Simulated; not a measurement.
Reaction (redistribution): `C[SiH2]CF` + `B[SiH](B)F` → `C[SiH](F)CF` + `B[SiH2]B`

Program: an electronic-structure code. Geometries: PBE0-D4/def2-TZVP. ΔE: electronic, gas phase. CCSD(T)/CBS adds triple-zeta CCSD(T) − MP2 to the extrapolated MP2 energy (def2 sets, frozen cores). DFT in def2-TZVPP. B3LYP here is the variant with VWN-RPA as its local correlation; programs differ in this. Each species was taken in one conformer, which may not be the lowest.

`C[SiH2]CF`:

Cartesian coordinates in Å:
```
C 0.764 -0.315 -1.349
Si -0.588 0.397 -0.278
C -0.306 -0.059 1.541
F 0.949 0.383 1.957
H 0.636 -0.019 -2.392
H 0.766 -1.407 -1.303
H 1.740 0.041 -1.010
H -0.631 1.879 -0.399
H -1.924 -0.149 -0.653
H -0.347 -1.144 1.691
H -1.060 0.393 2.194
```

`B[SiH](B)F`:

Z-matrix (Å, degrees):
```
Si
B 1 2.000
F 1 1.612 2 113.1
B 1 2.000 2 108.9 3 126.7
H 1 1.497 2 107.3 3 -117.5
H 2 1.195 1 123.4 3 -8.0
H 2 1.196 1 118.3 3 173.2
H 4 1.195 1 123.4 2 -118.7
H 4 1.196 1 118.3 2 60.1
```

`C[SiH](F)CF`:

Cartesian coordinates in Å:
```
C -1.329 -0.134 0.839
Si 0.192 0.691 0.184
F 1.184 1.057 1.393
C 1.161 -0.460 -0.958
F 0.328 -0.843 -2.011
H -1.075 -1.025 1.419
H -1.902 0.542 1.477
H -1.968 -0.440 0.006
H -0.130 1.952 -0.529
H 2.047 0.025 -1.381
H 1.493 -1.365 -0.438
```

`B[SiH2]B`:

Z-matrix (Å, degrees):
```
Si
B 1 2.009
B 1 2.008 2 100.9
H 1 1.491 2 111.5 3 -118.6
H 1 1.491 2 111.7 3 118.8
H 2 1.195 1 120.8 3 87.8
H 2 1.195 1 120.9 3 -88.7
H 3 1.195 1 120.9 2 88.6
H 3 1.195 1 120.8 2 -87.8
```

```
      species  B3LYP energy (Eh)
  `C[SiH2]CF`         -469.87219
 `B[SiH](B)F`         -442.12905
`C[SiH](F)CF`         -569.23129
   `B[SiH2]B`         -342.77623
```

(1) Work out ΔE.

Largest T1 diagnostic among the species: 0.015.

## Answers

(1) ΔE = (-569.23129) + (-342.77623) − (-469.87219) − (-442.12905) = -0.00628 Eh = -16.5 kJ/mol. CCSD(T)/CBS gives -19.7 kJ/mol.

In def2-TZVPP, CCSD(T) changes the Hartree–Fock value by −4.2 kJ/mol (the triples alone add −0.8 kJ/mol) and MP2 changes it by −4.3 kJ/mol.

Wall times of runs on species here (9 to 11 atoms): PBE0-D4/def2-TZVPP single point (4 runs), 2.3 to 19 s each on 2 to 4 threads; PBE0-D4/def2-TZVP relaxation (4 runs), 15 s to 2.3 min each on 2 to 4 threads; PBE0-D4/def2-TZVP vibrational analysis (3 runs), 74 s to 7 min each on 2 threads; CCSD(T)/def2-TZVPP single point (4 runs), 26 s to 8.8 min each on 2 to 4 threads. They ran on various Arm Neoverse and Intel Xeon processors. The hosts were shared, and the program was a development build.
